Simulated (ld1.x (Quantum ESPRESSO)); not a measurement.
**Np (Z = 93): excitation energies, all-electron against ultrasoft**

```json
{"Element": "Np", "Generator": "ld1.x (Quantum ESPRESSO) 7.5", "Type": "ultrasoft", "Functional": "PBE", "Relativity": "scalar-relativistic", "Frozen core": "[Xe] 4f14 5d10", "Valence charge": "15", "Reference configuration": "5f4 6s2 6p6 6d1.5 7s1.5 7p0", "Partial waves": "6s (bound): rcut 1.90, rcutus 2.35 bohr; 7s (bound): rcut 1.90, rcutus 2.35 bohr; 6p (bound): rcut 2.30, rcutus 2.55 bohr; 7p (bound, empty): rcut 2.30, rcutus 2.55 bohr; 6d (bound): rcut 2.30, rcutus 2.45 bohr; 6d channel at 0.65 Ry: rcut 2.30, rcutus 2.45 bohr; 5f (bound): rcut 1.05, rcutus 1.35 bohr; 5f channel at 0.3 Ry: rcut 1.05, rcutus 1.35 bohr", "Local potential": "all-electron potential smoothed inside 2.45 bohr (lloc = -1)", "Core correction": "none", "Augmentation charge": "PSQ, radius 1.00 bohr"}
```

Energies are relative to the spin-unpolarised reference configuration 5f4 6s2 6p6 6d1.5 7s1.5 7p0; without spin polarisation the order of configurations can differ from experiment.

Give the all-electron excitation energy and the error of the potential for: 5f4 6s2 6p6 6d1 7s2 7p0; 5f4 6s2 6p6 6d1 7s1 7p0; 5f4 6s2 6p6 6d1 7s0 7p0; 5f4 6s2 6p6 6d1 7s1.5 7p0; 5f3 6s2 6p6 6d1 7s2 7p0; 5f4 6s2 6p6 6d1 7s0 7p2; 5f4 6s2 6p6 6d1 7s0 7p1.

```
    valence configuration  charge  ΔE all-electron (eV)  error AE − PS (meV)
  5f4 6s2 6p6 6d1 7s2 7p0       0                -1.037                 +2.0
  5f4 6s2 6p6 6d1 7s1 7p0      +1                 5.779                 -2.1
  5f4 6s2 6p6 6d1 7s0 7p0      +2                18.033                 -0.7
5f4 6s2 6p6 6d1 7s1.5 7p0    +0.5                 1.728                 -0.3
  5f3 6s2 6p6 6d1 7s2 7p0      +1                 8.559                 +289
  5f4 6s2 6p6 6d1 7s0 7p2       0                 5.719                 +2.7
  5f4 6s2 6p6 6d1 7s0 7p1      +1                 9.899                 +1.2
```

Time and hardware: the run behind this took 2.7 s of wall time on one thread (processor not recorded).
